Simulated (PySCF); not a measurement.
Highest occupied level (eV) of eight silicon and germanium compounds: PBE beside M06-2X, computed with PySCF for isolated molecules in the bases named; differences from unrounded values. The eight are the first of their class met in an unordered collection, after screening for sound electronic states; none was chosen by its value. Each molecule has one DFT geometry for both levels.

```csv
molecule,basis,M06-2X,PBE,difference
"C2H4BrFSi, SMILES C(=C)[SiH](F)Br",def2-TZVP,-9.57,?,?
"C2H9FOSi2, SMILES CO[Si@H](F)[SiH2]C",def2-TZVP,-9.10,-6.75,2.35
"CH7ClOSi3, SMILES [SiH2]1[SiH2]CO[Si@H]1Cl",def2-TZVP,-8.45,?,?
"Si(F)3(vinyl) (C₂H₃F₃Si), SMILES C=C[Si](F)(F)F",def2-TZVP,-10.19,-7.75,2.44
"BGeH5O2S, SMILES OB(O)[S][GeH3]",def2-TZVP,-8.77,-6.33,2.44
"C2H8F2Si2, SMILES [SiH3]C(C(F)F)[SiH3]",def2-TZVP,-10.03,-7.67,2.37
"C₃H₉FOSi, SMILES CC(C)(F)[SiH2]O",def2-TZVP,-9.30,?,?
"C2H8FNSi, SMILES C[C@@H](N)[SiH2]F",def2-TZVP,-8.50,-5.63,2.87
```

Task: Fill in the missing entries. (Estimate from the structure and the level; the computed values follow.)

Result: 
- C₃H₉FOSi, SMILES CC(C)(F)[SiH2]O, PBE: -6.60
- C₃H₉FOSi, SMILES CC(C)(F)[SiH2]O, difference: 2.70
- C2H4BrFSi, SMILES C(=C)[SiH](F)Br, PBE: -7.16
- C2H4BrFSi, SMILES C(=C)[SiH](F)Br, difference: 2.41
- CH7ClOSi3, SMILES [SiH2]1[SiH2]CO[Si@H]1Cl, PBE: -6.33
- CH7ClOSi3, SMILES [SiH2]1[SiH2]CO[Si@H]1Cl, difference: 2.12

PBE lies below M06-2X in 0 and above it in 8 of the eight; the mean signed difference is 2.46 and the largest 2.87 eV.
